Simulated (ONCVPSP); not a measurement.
How hard is this K ONCV potential?

| Item | Value |
| --- | --- |
| Element | K |
| Generator | ONCVPSP 4.0.1 |
| Type | optimised norm-conserving Vanderbilt (ONCV) |
| Functional | Wu-Cohen |
| Relativity | scalar-relativistic |
| Frozen core | [Ne] |
| Valence charge | 9 |
| Reference configuration | 3s2 3p6 4s0.75 4p0.25 |
| Partial waves | 3s+4s: rc 2.05 bohr, ncon 5, nbas 9, qcut 6.1 1/bohr, 2 projectors; 3p+4p: rc 2.80 bohr, ncon 4, nbas 8, qcut 6 1/bohr, 2 projectors; d scattering state at 0.06 Ha: rc 3.05 bohr, ncon 5, nbas 10, qcut 3.1 1/bohr, 1 projector |
| Local potential | polynomial inside 2.00 bohr (lpopt 5, dvloc0 1 Ha) |
| Core correction | none |

For each optimised wave give the share of its norm inside rc, the residual kinetic energy above qcut (Ha) and the cutoffs (Ha) for errors of 10, 1, 0.1 and 0.01 mHa per electron.

```tsv
wave	norm inside rc	residual KE	10 mHa	1 mHa	0.1 mHa	0.01 mHa
3s	0.931	8.7e-06	8.4	12.8	15.8	19.1
4s	0.028	2.1e-06	2.2	8.7	13.1	16.3
3p	0.970	1.0e-08	7.4	9.8	11.9	13.6
4p	0.023	2.7e-08	3.5	6.4	8.8	10.6
d projector 1	0.603	1.5e-02	5.6	33.2	40.5	44.1
```

The occupied waves need 13 Ha and 16 Ha for 1 and 0.1 mHa. The cutoffs count occupied waves only; projector 1 of the d channel, the hardest unoccupied one, needs 33 Ha at the loose tolerance.

The ONCVPSP run behind this took 4.3 s on one thread (processor not recorded).
